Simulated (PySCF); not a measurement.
The numbers are results of PBE-D3(BJ)/def2-TZVP // PBE0-D3(BJ)/def2-SVP in PySCF 2.14.0, not measurements. Gas-phase values, no solvent. One relaxed conformer stands for a flexible species; it need not be the lowest. Excitations are Tamm–Dancoff values on a coarser integration grid. The basis has no diffuse functions, so Rydberg states are missing or too high.

Reference species (SMILES): `c1coc(-c2cccs2)c1` (O–C–C–S torsion 180°) (neutral, multiplicity 1).

```
Item                                           Value
-------------------------------------------  -------
brightest of the four lowest singlets (TDA)  4.17 eV
S1–T1 gap (TDA)                              1.50 eV
T1 excitation (TDA)                          2.67 eV
```

After one change: the brightest of the four lowest singlets (TDA) stays essentially unchanged; the S1–T1 gap (TDA) falls by 0.71 eV; the T1 excitation (TDA) falls by 1.00 eV.

### Question
What was changed between the two runs? The new species is one of these.
(A) `C=C1C=CC=C1c1cccs1` (C–C–C–S torsion 143°)
(B) `C1=[CH][GeH2][C](c2cccs2)=C1` (Ge–C–C–S torsion 180°)
(C) `B1C=CC=C1c1cccs1` (C–C–C–S torsion 0°)
(D) `C1=CCC(c2cccs2)=C1` (C–C–C–S torsion 0°)

### Answer
A, `C=C1C=CC=C1c1cccs1` (C–C–C–S torsion 143°)
